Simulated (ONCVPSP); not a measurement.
# strontium: ONCV pseudisation with PBE, scalar-relativistic reference atom.

| Quantity | Value |
| --- | --- |
| Element | Sr |
| Generator | ONCVPSP 4.0.1 |
| Type | optimised norm-conserving Vanderbilt (ONCV) |
| Functional | PBE |
| Relativity | scalar-relativistic |
| Frozen core | [Kr] |
| Valence charge | 2 |
| Reference configuration | 5s1.5 (charge +0.5) |
| Partial waves | 5s: rc 3.70 bohr, ncon 4, nbas 7, qcut 2 1/bohr, 2 projectors, debl 1.4 Ha; p scattering state at 0.11 Ha: rc 3.35 bohr, ncon 5, nbas 10, qcut 2.3 1/bohr, 2 projectors, debl 0.5 Ha; d scattering state at 0.07 Ha: rc 3.30 bohr, ncon 4, nbas 7, qcut 2.7 1/bohr, local |
| Local potential | the d channel |
| Core correction | Teter function, fcfact 5.5, rcfact 1.15 |

In the p channel the program set the typed energies aside and used 0.050, 0.550 Ha. In the d channel the program set the typed energies aside and used -0.143 Ha.

All-electron outer shells of the reference configuration (PBE, scalar-relativistic, ld1.x):

```json
{"shell": "5s", "level (eV)": "-5.86", "outermost node (bohr)": "1.64", "outermost maximum (bohr)": "3.58"}
```

Results:

```
Cutoffs needed             : 1.5 Ha and 2.9 Ha (the cutoffs (Ha) at which the residual kinetic energy of the hardest occupied pseudo-wave falls to 1 and 0.1 mHa per electron) The cutoffs count occupied waves only; projector 2 of the p channel, the hardest unoccupied one, needs 14 Ha at the loose tolerance.
Ghost test                 : ghosts flagged at negative energy: p at -13.3 eV; GHOST(+) flagged for s at 25.0 eV; a true bound ghost makes a file unfit for plane-wave use
Largest excitation error   : +33 meV (all-electron minus pseudo) for 5s0 5p2, out of 4 test configurations
rms error of d²Exc/dni dnj : 6.14 mHa without and 2.60 mHa with the model core
```

Generation and tests took about 3.7 s on one core of a shared server CPU.
